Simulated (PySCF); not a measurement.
**How the electrostatic solvation energy scales with the dielectric constant**

System: CH, charge +1, singlet, geometry from GFN2-xTB (a state made from the parent by changing its charge). Level: B3LYP/def2-SVPD in PySCF. Sums are taken with unrounded values, so a last digit can differ.

IEF-PCM at a fixed geometry gives E(solvent) - E(gas) = -83.06 kcal/mol in water (ε = 78.3553). Other solvents: acetonitrile (ε = 35.688), methanol (ε = 32.613), toluene (ε = 2.3741), n-hexane (ε = 1.8819).

Task: Estimate the other solvents by scaling with f(ε) = 1 - 1/ε (Born, for a charge).

Result: f = 0.9872 for water; each estimate is -83.06 × f(ε)/0.9872.
| solvent | f(ε) | estimate (kcal/mol) | IEF-PCM run (kcal/mol) |
|---|---|---|---|
| acetonitrile | 0.9720 | -81.78 | -81.75 |
| methanol | 0.9693 | -81.55 | -81.52 |
| toluene | 0.5788 | -48.70 | -48.31 |
| n-hexane | 0.4686 | -39.43 | -39.05 |
A sphere with this energy has the Born radius q²f/(2|ΔE|) = 1.97 Å. Cavity and dispersion terms are in neither column.
